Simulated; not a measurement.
Reactions of C₂H₆S₂Zn (`C[S][Zn][S]C`).

Computed with an electronic-structure code on PBE0-D4/def2-TZVP structures; ΔE is electronic, products minus reactants. CCSD(T)/CBS is the MP2 limit (def2-TZVPP, def2-QZVPP) plus CCSD(T) − MP2 in def2-TZVPP, frozen cores. This one scheme is used for every species. Functionals use def2-TZVPP. Triplets are unrestricted, without spin–orbit coupling. For Br outer-core shells are correlated without core-valence functions, which leaves a few kJ/mol of doubt a bond. Scalar relativity is left out up to krypton. One conformer a species, not always the lowest.

| reaction | CCSD(T)/CBS(def2) (eV) |
| --- | --- |
| `C[S][Zn][S]C` → `[CH2]` (triplet) + `C[S][Zn][SH]` | 4.24 |
| `C[S][Zn][S]C` + NH₃ → `C[S][Zn][NH2]` + CH₃SH | ? |
| `C[S][Zn][S]C` + H₂O → `C[S][Zn][OH]` + CH₃SH | 0.50 |
| `C[S][Zn][S]C` + HCl → `C[S][Zn][Cl]` + CH₃SH | ? |
| `C[S][Zn][S]C` + `N=S=O` → `CN=S=O` + `C[S][Zn][SH]` | -0.12 |
| `C[S][Zn][S]C` + `C#CCO` → `C#CCOC` + `C[S][Zn][SH]` | ? |
| `C[S][Zn][S]C` + H–F → `C[S][Zn][F]` + CH₃SH | 0.15 |
| `C[S][Zn][S]C` + `COCS` → `COCSC` + `C[S][Zn][SH]` | -0.26 |
| `C[S][Zn][S]C` + H₂ → `C[S][ZnH]` + CH₃SH | 0.73 |
| `C[S][Zn][S]C` + HBr → `C[S][Zn][Br]` + CH₃SH | -0.70 |

Question: Fill in the missing values. (An estimate is asked.)

Answer: The calculation gave: `C[S][Zn][S]C` + NH₃ → `C[S][Zn][NH2]` + CH₃SH: +0.74 eV; `C[S][Zn][S]C` + HCl → `C[S][Zn][Cl]` + CH₃SH: -0.52 eV; `C[S][Zn][S]C` + `C#CCO` → `C#CCOC` + `C[S][Zn][SH]`: +0.20 eV.

Largest T1 diagnostic: 0.020, for `N=S=O`.

Wall times of runs on species here (2 to 13 atoms): CCSD(T)/def2-TZVPP single point (14 runs), 0.1 s to 4.4 min each on 2 to 4 threads, plus one NVIDIA H100 GPU for 2 of the runs; PBE0-D4/def2-TZVP vibrational analysis (20 runs), 0.15 s to 3.2 min each on 2 to 4 threads, plus one NVIDIA H100 GPU for one of the runs. They ran on various AMD EPYC, Arm Neoverse and Intel Xeon processors (where recorded). Some hosts and some GPUs were shared, so the times are rough. The program was a development build.
